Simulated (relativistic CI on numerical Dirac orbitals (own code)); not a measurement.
Fr⁶⁴⁺: q coefficients and field-shift factors

These numbers are calculated, not measured: Dirac-Coulomb-Breit CI, KLI orbitals optimised for each configuration, derivatives by finite differences, unscaled Slater integrals, QED left out (own radial code, finite nucleus).

Configuration list (outside the closed core [Ne]): 3s²3p⁶3d⁵, 3s²3p⁵3d⁶, 3s²3p⁴3d⁷, 3s3p⁶3d⁶, 3p⁶3d⁷, 3s3p⁵3d⁷, 3s²3p⁶3d⁴4s, 3s²3p⁶3d³4s². Levels of other configurations are missing.

With x = (α/α₀)² − 1 an excitation energy changes as ω = ω₀ + qx; K = 2q/ω₀ is the relative enhancement. Terms are leading LS components, so labels can repeat. The field-shift factor is F = δν/δ⟨r²⟩ for the transition from the lowest level.

Lowest level 3s²3p⁶3d⁵ ²D5/2.

| Level | ω₀ (cm⁻¹) | q (cm⁻¹) | K | F (GHz/fm²) |
| --- | --- | --- | --- | --- |
| 3s²3p⁶3d⁵ ⁶S5/2 | 1107407 | 1.271e+06 | 2.3 | 65 |
| 3s²3p⁶3d⁵ ⁴G7/2 | 1217503 | 1.253e+06 | 2.06 | 65.1 |
| 3s²3p⁶3d⁵ ²H11/2 | 1224926 | 1.23e+06 | 2.01 | 66.1 |
| 3s²3p⁶3d⁵ ⁴D3/2 | 1241014 | 1.27e+06 | 2.05 | 64.7 |
| 3s²3p⁶3d⁵ ²G9/2 | 1289165 | 1.25e+06 | 1.94 | 66.2 |
| 3s²3p⁶3d⁵ ²D5/2 | 1332296 | 1.265e+06 | 1.9 | 66.1 |
| 3s²3p⁶3d⁵ ²F7/2 | 1374226 | 1.26e+06 | 1.83 | 65.7 |
| 3s²3p⁶3d⁵ ²S1/2 | 1384888 | 1.298e+06 | 1.88 | 66.2 |
| 3s²3p⁶3d⁵ ²D3/2 | 1567194 | 1.306e+06 | 1.67 | 70.3 |
| 3s²3p⁶3d⁵ ⁶S5/2 | 2311457 | 2.531e+06 | 2.19 | 129 |
| 3s²3p⁶3d⁵ ⁴G11/2 | 2400433 | 2.502e+06 | 2.08 | 131 |
| 3s²3p⁶3d⁵ ⁴D7/2 | 2402606 | 2.526e+06 | 2.1 | 129 |
| 3s²3p⁶3d⁵ ⁴G9/2 | 2422260 | 2.511e+06 | 2.07 | 129 |

At this charge energies of transitions that change n are usually good to better than 1 %, and those within a shell (Δn = 0) to a few per cent.
